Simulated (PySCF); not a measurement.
Compound: C5H10FS (doublet state).
Z-matrix (Å and degrees, GFN2-xTB geometry), rows numbered from 1:
```
C 
C   1  1.5367
C   2  1.4897  1  111.53
C   3  1.4709  2  120.98  1    76.89
F   4  1.4114  3  113.06  2   -92.03
S   3  1.7263  2  116.95  1   -97.91
C   6  1.8217  3  104.10  2   152.80
H   1  1.0872  2  110.43  3   -57.92
H   1  1.0872  2  110.11  3  -178.27
H   1  1.0872  2  110.08  3    61.78
H   2  1.0947  1  108.78  3   121.24
H   2  1.0916  1  109.06  3  -120.65
H   4  1.0949  3  110.95  2    25.20
H   4  1.0955  3  113.06  2   149.50
H   7  1.0852  6  106.17  3  -165.25
H   7  1.0846  6  109.23  3   -46.12
H   7  1.0862  6  110.12  3    75.85
```

The hyperfine couplings belong to this conformer and change with its torsions.

As a line formula: `CC[C](CF)SC` [radical].

The calculation used PySCF 2.14.0, UKS B3LYP, pcH-1 on C F H S, non-relativistic, mean-field spin-orbit, GIAO. One conformer (not necessarily the lowest) at the GFN2-xTB geometry, without solvent, vibrations or thermal averaging. Couplings are sensitive to structure, and on GFN2-xTB geometries they can be far from those on DFT ones. No stability test was run, so a lower SCF solution isn't excluded.

The largest Mulliken spin populations are on C3 (+0.76) and S6 (+0.17). The angles at C3 add up to 359.8°, so it is planar.

Question: How do the β-proton couplings of this frozen conformer go with θ, the angle between the C–H bond and the normal to the plane of the spin centre's three neighbours, both seen down the bond from centre to carbon?

Answer: 
```json
{"β H": "H11", "on": "C2", "centre": "C3", "θ (°)": "49", "cos²θ": "0.43", "a (G)": "+11.41"}
{"β H": "H12", "on": "C2", "centre": "C3", "θ (°)": "70", "cos²θ": "0.12", "a (G)": "+5.39"}
{"β H": "H13", "on": "C4", "centre": "C3", "θ (°)": "68", "cos²θ": "0.14", "a (G)": "+2.83"}
{"β H": "H14", "on": "C4", "centre": "C3", "θ (°)": "57", "cos²θ": "0.30", "a (G)": "+7.76"}
```

Fitting the Heller–McConnell form a = ρ(B0 + B2 cos²θ), with Mulliken ρ = 0.76, gives B0 = 1.3 G and B2 = 30.8 G, with a largest miss of 1.6 G.

Couplings in gauss use g_iso = 2.0043.

Timing: the PySCF run behind this (17 atoms in its input) took 2.3 min (wall time) on one thread of Arm Neoverse N1, with a peak memory of 1 GiB. The host was shared, so the time is rough.
